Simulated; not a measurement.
Geometry (Å), basis def2-TZVPD:
```xyz
4

C     -1.67323    -0.00555    -0.04317
I      0.27297     0.00091     0.00704
H     -2.21654     0.93357    -0.08444
H     -2.21171    -0.94825    -0.02982
```

Output of a run of the program:

```
WARN dft: RAYON_NUM_THREADS=1 ignored (pool sized by the plan → 1); use --threads N
Functional definition: SVWN5
integrals: 0.03 GiB planned
690 factors; their error is unknown
mean field: 0.27 GiB planned
mean field evaluation 1: about -9110.9497 eV, gradient 1.1e2 eV
mean field evaluation 2: about -8980.9204 eV, gradient 1.8e2 eV
mean field evaluation 4: about -9135.5078 eV, gradient 3.9e1 eV
mean field evaluation 8: about -9139.5026 eV, gradient 4.9e-1 eV
mean field evaluation 16: about -9139.4793 eV, gradient 5.0e-5 eV
mean field -9139.47929261 eV, -335.8696690417 hartree, gradient 6.2e-6 eV, S^2 0.000000; 0 other end points of the search recorded, 0 dependent functions left out
the calculation of the forces begins
reference -9139.47931919 eV, -335.8696700185 hartree; 16, 16 occupied and 98, 98 virtual orbitals, 690 factors
Total energy: -9139.47931919 eV, -335.8696700185 hartree
Atom 0 at    -1.673234    -0.005550    -0.043174 Å, force     0.790397     0.002621     0.020394 eV/Å
Atom 1 at     0.272975     0.000905     0.007043 Å, force    -0.470044    -0.001559    -0.012128 eV/Å
Atom 2 at    -2.216538     0.933567    -0.084445 Å, force    -0.161306     0.439364    -0.016903 eV/Å
Atom 3 at    -2.211707    -0.948254    -0.029815 Å, force    -0.159047    -0.440426     0.008637 eV/Å
Dipole moment:    -0.625732    -0.002075    -0.016145 e Å
```

**Question.** Write an input that produces this run.

**Answer.** This is not unique; one that fits is 
Input:
```yaml
crystal:
  periodic: [false, false, false]
  atoms:
    - {symbol: C, position_ang: [-1.67323436, -0.00554951, -0.04317373]}
    - {symbol: I, position_ang: [0.27297455, 0.00090536, 0.00704344]}
    - {symbol: H, position_ang: [-2.21653840, 0.93356701, -0.08444468]}
    - {symbol: H, position_ang: [-2.21170666, -0.94825390, -0.02981539]}
basis:
  gaussian:
    orbitals: def2-TZVPD
hamiltonian:
  xc: {name: SVWN5}
total_charge: 1
output: {forces: true}
```
